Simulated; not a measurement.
Reactions of CH₄GaNO, SMILES `N=[C](O)[GaH2]`.

Program: an electronic-structure code. Geometries: PBE0-D4/def2-TZVP. ΔE: electronic, gas phase. CBS: MP2 limit from def2 TZ/QZ plus the TZ coupled-cluster correction, frozen cores. This one scheme is used for every species, atoms too. Open shells (•) are unrestricted, without spin–orbit coupling. Spin–orbit coupling would lower the free atoms: a little for C, O; clearly for Ga. Bonds to Br, Ga are less sure, by a few kJ/mol each and by 10 to 20 or more in all where they break to atoms, as the def2 sets lack core-valence functions. Scalar relativity is left out up to krypton. Each species was taken in one conformer, which may not be the lowest. Close contacts that the SMILES don't draw, and that count in the energies: Ga···O 2.21 Å in `OB[NH][GaH2]`.

Problem. Order these by ΔE at CCSD(T)/CBS, lowest first. (Estimate.)
A. `N=[C](O)[GaH2]` + `NBO` → `OB[NH][GaH2]` + `N=CO`
B. `N=[C](O)[GaH2]` + NH₃ → `N=[C](N)[GaH2]` + H₂O
C. `N=[C](O)[GaH2]` → C• + Ga• + 4 H• + N• + O•
D. `N=[C](O)[GaH2]` + `O[SiH](S)Cl` → `S[SiH](Cl)[O][GaH2]` + `N=CO`
E. `N=[C](O)[GaH2]` + HBr → `N=C(O)Br` + `[GaH3]`
F. `N=[C](O)[GaH2]` + `B1CN1` → `[GaH2][N]1BC1` + `N=CO`
G. `N=[C](O)[GaH2]` + HBr → `[GaH2][Br]` + `N=CO`
H. `N=[C](O)[GaH2]` + NH₃ → `[NH2][GaH2]` + `N=CO`

Solution. G (-151.2 kJ/mol), D (-105.0 kJ/mol), F (-81.9 kJ/mol), H (-66.7 kJ/mol), A (-52.4 kJ/mol), B (-3.5 kJ/mol), E (+72.3 kJ/mol), C (+2679.0 kJ/mol).

Largest T1 diagnostic: 0.015, for `N=[C](O)[GaH2]`.

Wall-clock times of runs on species here (2 to 9 atoms): PBE0-D4/def2-TZVP relaxation (16 runs), 0.8 s to 3 min each; PBE0-D4/def2-TZVP vibrational analysis (16 runs), 0.8 s to 3.1 min each. They ran on 2 to 4 threads of various AMD EPYC, Arm Neoverse and Intel Xeon processors (where recorded). Some hosts were shared with other jobs. The program was a development build.
